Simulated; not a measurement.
The gradient vanishes at this geometry of Ge3Se2 (point group C2v).

```xyz
5

Se     1.2577     0.0000    -1.2425
Ge     0.3134     1.8271     0.1888
Ge    -1.3737     0.0000    -0.8273
Ge     0.3134    -1.8271     0.1888
Se    -0.5107     0.0000     1.6925
```
Charge 0, spin multiplicity 1.

Question: Is this stationary point a minimum or a saddle point for B3LYP (VWN5)-D3(BJ)/def2-TZVP, restricted as run? Give the evidence from the Hessian.

Answer: Minimum. Vibrational wavenumbers (cm⁻¹): 107, 120, 127, 161, 194, 202 (the lowest ones). The finite-difference Hessian keeps the D3 coordination weights fixed. The multiplicity was held at 1; other spin states were not compared, and one may lie lower.
